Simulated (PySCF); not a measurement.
In2(mu-F)2(Cl)4 (Cl₄F₂In₂), SMILES [F][In]([Cl])[Cl].[Cl][In]([Cl])[F] (of the two monomers; the molecule is their bridged dimer), neutral, multiplicity 1. Atoms are numbered in the order given.

```xyz
8

In     0.0000     0.0000     1.6729
In     0.0000     0.0000    -1.6729
F     -1.2940     0.0000     0.0000
Cl     0.0000     2.0984     2.6384
Cl     0.0000    -2.0984     2.6384
F      1.2940     0.0000     0.0000
Cl     0.0000     2.0984    -2.6384
Cl     0.0000    -2.0984    -2.6384
```

Geometry: PBE0-D3(BJ)/def2-SVP. The isomer is the one that the SMILES or the coordinates give; other isomers of the formula were not compared. The def2 effective core potentials stand for the cores of In; spin–orbit coupling is left out.

These are M06-2X/def2-SVP in PySCF values and carry that method's errors.

Symmetry labels are those of the subgroup D2h that the program uses (full group D2h).

Computed valence orbital energies around the gap with their symmetry:
```csv
orbital,symmetry,energy (eV)
HOMO−7,B3u,-11.18
HOMO−6,Ag,-11.09
HOMO−5,B2g,-11.07
HOMO−4,B1u,-10.98
HOMO−3,Au,-10.86
HOMO−2,B1g,-10.86
HOMO−1,B2u,-10.83
HOMO,B3g,-10.80
LUMO,Ag,-2.19
LUMO+1,B1u,-1.23
LUMO+2,B3u,-0.49
LUMO+3,B2g,0.49
```
